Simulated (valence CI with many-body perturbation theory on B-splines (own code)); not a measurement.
Values are calculated unless marked as measured or tabulated.
# Ladder of approximations for Bh XXVI

Method: relativistic CI+MBPT: four valence electrons over a frozen Dirac-Fock core [Xe] 4f14 5d10, a basis of 8 s, 8 p, 9 d, 9 f, 6 g, 3 h, 2 i functions for each j, with the one-electron correlation potential Σ1 (screened to all orders), the two-electron term Σ2, the three-electron term Σ3, Breit, model QED; selected single and double excitations, second order for the rest (own B-spline code, finite nucleus).

No measured spectrum was set against this ion. As an estimate, terms of the open shell hold to a few per cent of their energy, and close levels can change places; configurations with another count of f electrons can be misplaced by thousands of cm⁻¹. Core correlation moves these levels by up to 21000 cm⁻¹, and in measured spectra 5 to 20 % of such shifts remained as error; rates that hang on mixing are uncertain with them. The start configuration was taken from a lighter ion of the sequence.

Each rung adds one term. CI alone is the Dirac-Coulomb CI over the frozen core; QED comes last and gives the full result, which names the levels. Energies are above (5f5/2^2 6s^2) J=4 on the same rung, in cm⁻¹.

Levels are named by their leading jj configuration (3d3/2^4 stands for four electrons in 3d with j = 3/2), which in mixed levels can hold well under half, so a name can repeat and another be missing. Letters in brackets count levels of one name in rising energy.

```tsv
Level	CI alone	+ Σ1	+ Σ2	+ Σ3	+ Breit	Full
(5f5/2^3 6s) J=4	31426	34199	21886	22120	17553	12638
(5f5/2^2 6s^2) J=2	13783	13854	13285	13312	13448	13457
(5f5/2^3 6s) J=5	41608	44432	33169	33272	28584	23659
(5f5/2^3 6s) J=1	57515	60366	47491	47839	43490	38577
(5f5/2^3 6s) J=2 [a]	61656	64519	52159	52548	48157	43239
(5f5/2 5f7/2 6s^2) J=5	45248	46428	47041	46988	45744	45936
(5f5/2^2 6s^2) J=0	52116	52357	50077	50237	50400	50305
(5f5/2^3 6s) J=2 [b]	71980	74922	61449	61785	57371	52472
(5f5/2 5f7/2 6s^2) J=4	52640	53830	54757	54753	53579	53777
(5f5/2 5f7/2 6s^2) J=3	53213	54414	54766	54754	53679	53868
(5f5/2^2 5f7/2 6s) J=6 [a]	75294	79250	68457	68691	62794	58061
(5f5/2^3 6s) J=3	77801	80812	68072	68344	63816	58918
(5f5/2^2 5f7/2 6s) J=5 [a]	79303	83099	72079	72166	66510	61736
(5f5/2 5f7/2 6s^2) J=6	71499	72943	72115	72075	70459	70669
(5f5/2^4) J=4	109880	115388	90740	90332	81379	71606
(5f5/2^2 5f7/2 6s) J=4 [a]	89847	93718	82292	82365	76743	71991
(5f5/2 5f7/2 6s^2) J=2	73839	75069	74080	74115	73091	73257
(5f5/2^2 5f7/2 6s) J=2 [a]	91844	95802	84093	84660	79162	74430
(5f5/2^2 5f7/2 6s) J=3 [a]	93532	97474	85482	85693	80114	75380
```

Q: How does the ionisation energy move along the ladder, and which term matters most?

A: CI alone 620.02, + Σ1 623.20, + Σ2 624.50, + Σ3 624.41, + Breit 623.80, + QED 623.29 eV. The largest step is Σ1, 3.18 eV.

Cost: the run behind this took 8 min (wall time) on one thread of Arm Neoverse V1. The host was shared, so the time is rough.
